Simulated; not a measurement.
`C=C([SiH3])S`. Total charge 0; spin multiplicity 1.

Z-matrix (Å, degrees):
```
Si
C 1 1.875
H 1 1.486 2 110.3
H 1 1.486 2 110.3 3 -119.6
H 1 1.484 2 107.7 3 120.2
S 2 1.752 1 115.0 3 59.6
C 2 1.334 1 120.2 3 -120.5
H 6 1.346 2 97.9 1 179.9
H 7 1.084 2 120.6 1 0.0
H 7 1.087 2 122.6 1 -180.0
```

Question: What are the harmonic wavenumbers in cm⁻¹ at PBE0-D4/def2-TZVP (finite differences of forces, unscaled)? (Best estimate.)

Answer: The calculation gave: 82, 197, 240, 334, 342, 545, 638, 658, 723, 813, 915, 917, 931, 943, 952, 1148, 1434, 1644, 2231, 2234, 2244, 2682, 3137, 3227.

Question: Is this a minimum?

Answer: Yes, all 24 modes are real.

Question: Give the ideal-gas thermochemistry at 298.15 K and 1 bar (rigid rotor, harmonic oscillator; point group Cs, symmetry number 1).

Answer: Zero-point energy 174.7 kJ/mol; H(298) − E = 193.8 kJ/mol; entropy 328.6 J/(mol·K), of which translation 165.0, rotation 110.3, vibration 53.2; G(298) − E = 95.9 kJ/mol. Modes under 100 cm⁻¹ are hindered rotations or soft bends, so the harmonic entropy is rough.

Question: And at 400, 500, 600, 800 and 1000 K?

Answer: 
| T (K) | H − E (kJ/mol) | S (J/mol/K) | G − E (kJ/mol) |
| --- | --- | --- | --- |
| 400 | 205.1 | 360.9 | 60.7 |
| 500 | 218.0 | 389.7 | 23.2 |
| 600 | 232.3 | 415.8 | -17.1 |
| 800 | 264.4 | 461.8 | -105.0 |
| 1000 | 299.9 | 501.3 | -201.4 |

Question: Rotational constants (cm⁻¹)?

Answer: 0.2235, 0.1031, 0.07232.

Wall-clock times of runs on this molecule (10 atoms): PBE0-D4/def2-TZVP relaxation, 29 s; PBE0-D4/def2-TZVP vibrational analysis, 2.9 min. They ran on 2 threads of Arm Neoverse V2. The hosts were shared, and the program was a development build.
